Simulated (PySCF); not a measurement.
Substituent chemical shifts

Parent skeleton `[CH2:1]1[CH2:2][O:3][SiH2:4][CH2:5]1`; one hydrogen on atom 1 is replaced by X. Hydrogens on one atom are averaged.

- PBE0-D3(BJ)/def2-SVP geometry
- GIAO PBE0/pcSseg-1 shieldings
- code: PySCF 2.14.0 with density-fitted response routines
- isolated molecule, one computed conformer, no relativistic terms

Chemical shifts δ = σref − σ; TMS for $^{13}$C (σref 184.41), $^{29}$Si (σref 351.99), $^{1}$H (σref 31.27); $^{17}$O (σref 334.56) vs H2O, all at this level.

Parent (X = H): C1 29.2, C2 70.2, O3 35.2, Si4 5.8, C5 9.3, H(C1) 1.75, H(C2) 3.86, H(Si4) 4.94, H(C5) 0.91 ppm. Effects are Δδ = δ(X) − δ(H), positive for deshielding.

**Question.** Give Δδ (ppm) for X = vinyl, CH2NH2, N-pyrrolyl, B(OH)2, BF2, OC2H5, SH, OCOCH3.

**Answer.** 
```csv
X,SMILES,C1,C2,O3,Si4,C5,H(C1),H(C2),H(Si4),H(C5)
vinyl,C=C[C@@H]1CO[SiH2]C1,+20.0,+4.5,+1.5,+2.5,+9.4,+0.58,-0.24,+0.09,-0.01
CH2NH2,NC[C@@H]1CO[SiH2]C1,+18.5,+4.5,-3.2,+2.3,+5.2,-0.13,-0.12,+0.05,-0.28
N-pyrrolyl,c1ccn([C@H]2CO[SiH2]C2)c1,+31.9,+3.8,-4.4,+2.1,+9.8,+2.21,+0.05,+0.21,+0.52
B(OH)2,OB(O)[C@H]1CO[SiH2]C1,-1.5,+2.6,+5.1,-1.3,+5.1,-0.51,+0.04,-0.02,+0.00
BF2,FB(F)[C@H]1CO[SiH2]C1,-3.4,+0.6,+4.2,-0.1,+2.8,-0.42,+0.05,+0.02,+0.01
OC2H5,CCO[C@@H]1CO[SiH2]C1,+51.5,+2.8,-12.5,+3.7,+6.3,+1.92,-0.08,+0.16,+0.23
SH,S[C@@H]1CO[SiH2]C1,+15.6,+7.3,-14.7,-0.1,+13.9,+1.27,+0.05,+0.06,+0.44
OCOCH3,CC(=O)O[C@@H]1CO[SiH2]C1,+46.1,+3.8,-15.8,+1.4,+7.0,+3.29,+0.09,+0.11,+0.16
```

**Question.** Which position responds most, and to which substituents?

**Answer.** C1: from -3.4 ppm with BF2 to +51.5 ppm with OC2H5.

Experimental scales use liquid or dissolved standards, which lie at an offset from isolated H2O (liquid H2O: subtract about 36 ppm).

Time and hardware: 9 timed runs behind this (PBE0/pcSseg-1 NMR shielding; inputs of 13 to 21 atoms) took 12 to 72 s of wall time each (median 29 s), on one thread of various Arm Neoverse processors (where recorded). Some hosts were shared with other jobs.
